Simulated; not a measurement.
Pa54+, 37 electrons, occupied as [Kr] 4d1 (the NIST ground configuration). Calculated with a radial shooting solver on a logarithmic mesh with Libxc functionals: Dirac Kohn-Sham, PBE, spin-unpolarised, spherical densities, point nucleus; open shells fill j = l - 1/2 first.

Normalised radial functions P(r) = r R(r) (large component), r in bohr:

```
   r/bohr * 4d5/2 (the largest magnitude, 2.07, reaches the edge; | marks zero)
0.0009966                             *
 0.001429                             *
 0.002048                             *
 0.002911                             *
 0.004173                             *
 0.005981                             *
 0.008505                             *
  0.01219                             |*
  0.01747                             |*
  0.02484                             |  *
  0.03561                             |     *
  0.05104                             |          *
  0.07258                             |               *
    0.104                             |               *
   0.1491                             |    *
    0.212             *               |
   0.3039  *                          |
   0.4356            *                |
   0.6193                         *   |
   0.8877                             *
```

4d5/2 (empty): eigenvalue -3100.8 eV, 1 radial node at r = 0.162 bohr, <r> = 0.310 bohr, 90 % of the charge inside 0.451 bohr.

Timing: the calculation behind this needed 0.08 s (wall time) on one thread (processor not recorded).
